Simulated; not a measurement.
A set of 12 reactions (ligand exchange), with CCSD(T)/CBS values in kJ/mol:

| reaction | ΔE |
| --- | --- |
| `F[C@H]1O[Si@H]1[GeH3]` + `[OH][GeH2][F]` → `[F][GeH2][O][GeH3]` + `FC1O[SiH2]1` | -11.1 |
| `N[SiH2]C(Cl)Cl` + `N[SiH](N)F` → `N[SiH2]N[SiH](N)F` + `ClCCl` | -68.8 |
| `B[SiH](C)B[SiH3]` + `B1N[SiH2]1` → `BN1B[SiH2]1` + `C[SiH2]B[SiH3]` | -104.8 |
| `C[Se]BF` + `[OH][GeH3]` → `FB[O][GeH3]` + `C[SeH]` | -80.1 |
| `[AlH2]/[N]=C\[SiH3]` + `N=C([SiH3])S` → `N=C([SiH3])S[SiH3]` + `C=[N][AlH2]` | -61.4 |
| `O[Si](O)(O)[O][AlH2]` + `C[O][Ti]([OH])([O]C)[O]C` → `C[O][Ti]([O]C)([O]C)[O][Si](O)(O)O` + `[OH][AlH2]` | -12.4 |
| `[CH3][AlH][GeH3]` + `[SiH3]N[SiH3]` → `[CH3][AlH][N]([SiH3])[SiH3]` + GeH₄ | -83.4 |
| `CBN([SiH3])[SiH3]` + `C=N` → `C=NBC` + `[SiH3]N[SiH3]` | 10.0 |
| `C[C](F)(Cl)[GeH3]` + `O=CO` → `O=C[O][GeH3]` + `CC(F)Cl` | -62.2 |
| `CS[CH2][ZnH]` + `BS` → `B[S][ZnH]` + `CSC` | -113.4 |
| `NC[CH2][ZnH]` + `CNC` → `C[N](C)[ZnH]` + `CCN` | -22.4 |
| `[GeH3][SiH2][GeH2][SiH2][GeH2][GeH3]` + `N=C1O[SiH2]1` → `[GeH3]/[N]=C1\O[SiH2]1` + `[GeH3][SiH2][GeH2][SiH2][GeH3]` | 29.3 |

Calculated with an electronic-structure code (gas phase, PBE0-D4/def2-TZVP geometries, no zero-point term in ΔE). CCSD(T)/CBS is the MP2 limit (def2-TZVPP, def2-QZVPP) plus CCSD(T) − MP2 in def2-TZVPP, frozen cores. This one scheme is used for every species. Double bonds are as drawn, so ΔE can hold a change between cis and trans. DFT in def2-TZVPP. B3LYP here is the variant with VWN-RPA as its local correlation; programs differ in this. For Ge, Se, Ti outer-core shells are correlated without core-valence functions, which leaves a few kJ/mol of doubt a bond. Scalar relativity is left out up to krypton. One conformer a species, not always the lowest. Close contacts that the SMILES don't draw, and that count in the energies: Zn···N 2.48 Å in `NC[CH2][ZnH]`.

Q: Give the mean, mean absolute and largest difference (level minus CCSD(T)/CBS, kJ/mol) for: r2SCAN-D4, B3LYP-D4, ωB97X-V, ωB97M-V, B2PLYP, PBE, PBE0, MP2/def2-TZVPP, SCS-MP2/def2-TZVPP, HF/def2-QZVPP, MP2/def2-QZVPP, SCS-MP2/def2-QZVPP, HF/CBS(def2), CCSD/CBS(def2). (An estimate is asked.)

A: Computed: 
```csv
level,mean,mean absolute,largest
r2SCAN-D4,0.0,3.2,-16.3
B3LYP-D4,-2.1,3.6,-13.3
ωB97X-V,-1.5,2.6,-5.4
ωB97M-V,-0.9,2.8,-6.2
B2PLYP,-3.4,5.6,-12.6
PBE,5.4,9.5,-24.6
PBE0,2.9,6.3,-17.1
MP2/def2-TZVPP,-3.2,3.9,-9.2
SCS-MP2/def2-TZVPP,-5.0,5.8,-14.8
HF/def2-QZVPP,-12.6,15.5,-29.2
MP2/def2-QZVPP,-2.9,3.3,-8.2
SCS-MP2/def2-QZVPP,-4.8,5.2,-13.3
HF/CBS(def2),-12.7,15.6,-29.4
CCSD/CBS(def2),-0.9,1.8,-3.7
```

The largest T1 diagnostic in the set is 0.022, for `C[O][Ti]([OH])([O]C)[O]C` (customary mark 0.02).

CCSD(T)/CBS is a level of theory with its own doubt, and the functionals carry their triple-zeta basis error, so these figures describe this set and don't rank the functionals.

Wall-clock times of runs on species here (5 to 24 atoms): PBE0-D4/def2-TZVPP single point (47 runs), 0.4 to 14 s each on 2 to 11 threads, plus one NVIDIA H100 GPU for 7 of the runs; wB97X-V/def2-TZVPP single point (47 runs), 1 to 19 s each on 2 to 11 threads, plus one NVIDIA H100 GPU for 7 of the runs; PBE0-D4/def2-TZVP relaxation (47 runs), 2.2 s to 3.8 min each on 2 to 11 threads, plus one NVIDIA H100 GPU for 8 of the runs; PBE0-D4/def2-TZVP vibrational analysis (35 runs), 8 s to 6 min each on 2 to 4 threads, plus one NVIDIA H100 GPU for one of the runs. They ran on various AMD EPYC, Arm Neoverse and Intel Xeon processors (where recorded). Some hosts and some GPUs were shared, and the program was a development build.
